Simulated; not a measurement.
Reactions of GeH₅Sb, SMILES `[GeH3][SbH2]`.

Isolated molecules relaxed with PBE0-D4/def2-TZVP; ΔE leaves out vibrations. CCSD(T)/CBS adds triple-zeta CCSD(T) − MP2 to the extrapolated MP2 energy (def2 sets, frozen cores). This one scheme is used for every species. Elements past krypton have def2 core potentials. For Ge, Sb, Se outer-core shells are correlated without core-valence functions, which leaves a few kJ/mol of doubt a bond. Scalar relativity is left out up to krypton. One conformer a species, not always the lowest.

Task: Order these by ΔE at CCSD(T)/CBS, lowest first. (Best estimate.)
A. `[GeH3][SbH2]` + `C[SiH2]CB(F)F` → `FB(F)[CH2][SbH2]` + `C[SiH2][GeH3]`
B. `[GeH3][SbH2]` + `BO[SiH2]SC` → `BO[SiH2][GeH3]` + `C[S][SbH2]`
C. `[GeH3][SbH2]` + `O=C[SeH]` → `O=C[Se][GeH3]` + stibine
D. `[GeH3][SbH2]` + `C=C=C[SiH3]` → `C=C=[CH][GeH3]` + `[SiH3][SbH2]`
E. `[GeH3][SbH2]` + `[SiH3]OCS[SiH3]` → `[SiH3][O][SbH2]` + `[SiH3]S[CH2][GeH3]`
F. `[GeH3][SbH2]` + `N[SiH](O)F` → `N[SiH](F)[O][SbH2]` + GeH₄
G. `[GeH3][SbH2]` + `C#CCCS` → `C#[C][GeH2][SbH2]` + `CCS`
H. `[GeH3][SbH2]` + H₂S → `[SH][SbH2]` + GeH₄

Result: G (-38.9 kJ/mol), E (-30.8 kJ/mol), C (-16.4 kJ/mol), H (+5.9 kJ/mol), D (+27.0 kJ/mol), F (+38.9 kJ/mol), A (+51.1 kJ/mol), B (+61.6 kJ/mol).

Largest T1 diagnostic: 0.015, for `O=C[SeH]`.

Wall-clock times of runs on species here (3 to 13 atoms): PBE0-D4/def2-TZVP relaxation (24 runs), 0.6 to 80 s each on 2 to 4 threads, plus one NVIDIA H100 GPU for one of the runs; PBE0-D4/def2-TZVP vibrational analysis (19 runs), 2.9 s to 3.5 min each on 2 to 4 threads. They ran on various AMD EPYC, Arm Neoverse and Intel Xeon processors (where recorded). Some hosts and some GPUs were shared with other jobs. The program was a development build.
